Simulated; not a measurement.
A set of 12 reactions (ligand exchange), with CCSD(T)/CBS values in kJ/mol:

```tsv
reaction	ΔE
`O=C=N[SiH3]` + `NCS` → `[SiH3]NCS` + `N=C=O`	36.7
`F[SiH](F)F` + `CN[SiH2]O` → `CN([SiH2]O)[SiH](F)F` + H–F	70.5
`[CH3][Ga]([NH2])[OH]` + `CNC` → `C[N](C)[Ga]([NH2])[OH]` + CH₄	-38.4
`CB(F)[SiH2]F` + `CO[SiH](O)F` → `CO[SiH](F)O[SiH2]F` + `CBF`	-161.4
`COB(F)Cl` + HCl → `FB(Cl)Cl` + CH₃OH	63.0
`[F][Hf]([F])([F])[SH]` + HCl → `[F][Hf]([F])([SH])[Cl]` + H–F	12.2
`N[SiH2]F` + `N[SiH](O)F` → `O[SiH](F)N[SiH2]F` + NH₃	-5.0
`C[Si](N)(O)Cl` + `O[SiH3]` → `C[Si](N)(O)O[SiH3]` + HCl	-21.5
`OC[Si](O)(O)O` + `C=CS` → `C=CS[Si](O)(O)O` + CH₃OH	-73.6
`O=C[SiH2][SiH2]F` + CH₃NH₂ → `CN[SiH2]C=O` + `F[SiH3]`	-59.2
`[GeH3][SeH]` + `OPO` → `OP(O)[SeH]` + GeH₄	27.0
`[CH3][Al]([F])[C]#N` + `[OH][GeH3]` → `[CH3][Al]([F])[O][GeH3]` + `C#N`	-88.4
```

Computed with an electronic-structure code on PBE0-D4/def2-TZVP structures; ΔE is electronic, products minus reactants. CBS: MP2 limit from def2 TZ/QZ plus the TZ coupled-cluster correction, frozen cores. This one scheme is used for every species. DFT in def2-TZVPP. B3LYP here is the variant with VWN-RPA as its local correlation; programs differ in this. Elements past krypton have def2 core potentials. For Ga, Ge, Hf, Se outer-core shells are correlated without core-valence functions, which leaves a few kJ/mol of doubt a bond. Scalar relativity is left out up to krypton. One conformer a species, not always the lowest.

Q: Give the mean, mean absolute and largest difference (level minus CCSD(T)/CBS, kJ/mol) for: PBE-D4, r2SCAN-D4, PBE0-D4, r2SCAN, B3LYP, SCS-MP2/def2-TZVPP, CCSD/def2-TZVPP, CCSD(T)/def2-TZVPP, HF/def2-QZVPP, MP2/def2-QZVPP, SCS-MP2/def2-QZVPP, HF/CBS(def2), MP2/CBS(def2), CCSD/CBS(def2). (Best estimate.)

A: The calculation gave: 
```tsv
level	mean	mean absolute	largest
PBE-D4	4.4	9.3	26.5
r2SCAN-D4	1.6	4.5	-11.8
PBE0-D4	3.2	5.4	16.0
r2SCAN	2.7	5.3	-11.1
B3LYP	6.4	6.8	19.1
SCS-MP2/def2-TZVPP	-0.7	4.2	-10.6
CCSD/def2-TZVPP	1.4	3.6	9.2
CCSD(T)/def2-TZVPP	0.2	2.0	4.7
HF/def2-QZVPP	3.5	12.0	27.4
MP2/def2-QZVPP	-2.5	3.6	-9.9
SCS-MP2/def2-QZVPP	-1.0	3.7	-10.8
HF/CBS(def2)	3.4	12.1	27.6
MP2/CBS(def2)	-2.5	3.9	-9.2
CCSD/CBS(def2)	1.1	2.3	4.4
```

The largest T1 diagnostic in the set is 0.018, for `N=C=O` (customary mark 0.02).

CCSD(T)/CBS is a level of theory with its own doubt, and the functionals carry their triple-zeta basis error, so these figures describe this set and don't rank the functionals.

Wall times of runs on species here (2 to 15 atoms): PBE-D4/def2-TZVPP single point (44 runs), 0.2 to 9.5 s each on 2 to 4 threads, plus one NVIDIA H100 GPU for 6 of the runs; r2SCAN-D4/def2-TZVPP single point (44 runs), 0.5 to 12 s each on 2 to 4 threads, plus one NVIDIA H100 GPU for 6 of the runs; CCSD(T)/def2-QZVPP single point (14 runs), 0.75 s to 5.6 min each on 2 to 4 threads, plus one NVIDIA H100 GPU for 2 of the runs; PBE0-D4/def2-TZVP vibrational analysis (32 runs), 1.2 s to 5.1 min each on 2 to 4 threads, plus one NVIDIA H100 GPU for one of the runs. They ran on various AMD EPYC, Arm Neoverse and Intel Xeon processors (where recorded). Some hosts and some GPUs were shared, so the times are rough. The program was a development build.
